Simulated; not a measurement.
Ta₂C₂. The state is a triplet with charge 0. Geometry PBE-D4/def2-TZVP; atoms count from 1.

Cartesian coordinates in Å:
```
Ta -0.5221 -0.5877 1.1155
Ta 0.5251 0.5863 -1.1148
C -0.3465 -1.0863 -0.7345
C 0.3435 1.0877 0.7338
```

In the def2 sets Ta takes a core potential; there is no spin–orbit coupling. The structure comes from a short search, and lower isomers may exist.

Estimate the Mulliken populations from the PBE0/def2-TZVP orbitals of the program.


| atom | charge (e) | spin (α − β) | d electrons |
| --- | --- | --- | --- |
| Ta1 | 0.45 | 1.14 | 3.33 |
| Ta2 | 0.45 | 1.14 | 3.33 |
| C3 | -0.45 | -0.14 | – |
| C4 | -0.45 | -0.14 | – |
Mulliken values depend strongly on the basis.

Where does the spin sit?

Summed by element: Ta 2.28, C -0.28, of 2 unpaired in all. Largest on single atoms: Ta1 1.14, Ta2 1.14, C3 -0.14.

And the Mayer bond orders between heavy atoms (over 0.3)?

Ta1–Ta2 1.12 (2.73 Å); Ta1–C3 1.79 (1.92 Å); Ta1–C4 1.79 (1.92 Å); Ta2–C3 1.79 (1.92 Å); Ta2–C4 1.79 (1.92 Å).
